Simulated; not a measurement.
Cf VI, 93 electrons, occupied as [Rn] 5f7.

Calculated with a radial shooting solver on a logarithmic mesh with Libxc functionals: Dirac Kohn-Sham, PBE, spin-unpolarised, spherical densities, finite nucleus; open shells fill j = l - 1/2 first; Fermi nuclear charge, rms radius 5.84 fm (estimated from 0.836 A^(1/3) + 0.57 fm).

Energy parts (eV):
| part | energy |
|---|---|
| total | -899895.78 |
| kinetic | 1142292.33 |
| electron-nucleus | -2354175.17 |
| Hartree | 326595.47 |
| exchange-correlation | -14608.42 |

Orbitals (lengths in bohr, moments of r in powers of bohr; r(max) is where P^2 peaks; r(90%) holds 90 % of the orbital's charge):
orbital,occ.,eigenvalue (eV),r(90%),r(max)
1s1/2,2,-135171.8,0.0231,0.007213
2s1/2,2,-25924.26,0.0814,0.04398
2p1/2,2,-25090.87,0.0700,0.03075
2p3/2,4,-19825.29,0.0848,0.04050
3s1/2,2,-6723.303,0.198,0.1246
3p1/2,2,-6334.637,0.190,0.1148
3p3/2,4,-5101.415,0.217,0.1340
3d3/2,4,-4486.153,0.193,0.1025
3d5/2,6,-4245.564,0.201,0.1075
4s1/2,2,-1822.535,0.414,0.2764
4p1/2,2,-1642.282,0.414,0.2716
4p3/2,4,-1310.550,0.467,0.3080
4d3/2,4,-1024.525,0.471,0.2948
4d5/2,6,-964.9744,0.486,0.3050
4f5/2,6,-588.2655,0.482,0.2556
4f7/2,8,-571.9401,0.489,0.2600
5s1/2,2,-465.3672,0.831,0.5647
5p1/2,2,-391.6811,0.864,0.5769
5p3/2,4,-307.0446,0.976,0.6498
5d3/2,4,-198.5028,1.09,0.6899
5d5/2,6,-185.7755,1.13,0.7127
6s1/2,2,-115.4600,1.77,1.170
6p1/2,2,-92.1804,1.95,1.255
6p3/2,4,-76.3308,2.22,1.434
5f5/2,6,-66.6221,1.60,0.8432
5f7/2,1,-64.6681,1.64,0.8587

The highest occupied level is 5f7/2 at -64.668 eV. For comparison, the ionisation energy in NIST's Atomic Spectra Database is 75 eV (theoretical). In exact Kohn-Sham theory the highest level is minus the ionisation energy, but local and semilocal functionals leave it too shallow, through self-interaction and a potential that decays too fast; potentials with the right tail come closer. The density falls to 0.001 e/bohr^3 at r = 3.11 bohr. The electron density at the nucleus is 1.028e+07 e/bohr^3.

Beside tabulated values, note that spin-unpolarised runs miss the spin-polarisation part of the exchange energy of open shells.

Run time: the run behind this needed 0.25 s on one thread (processor not recorded).
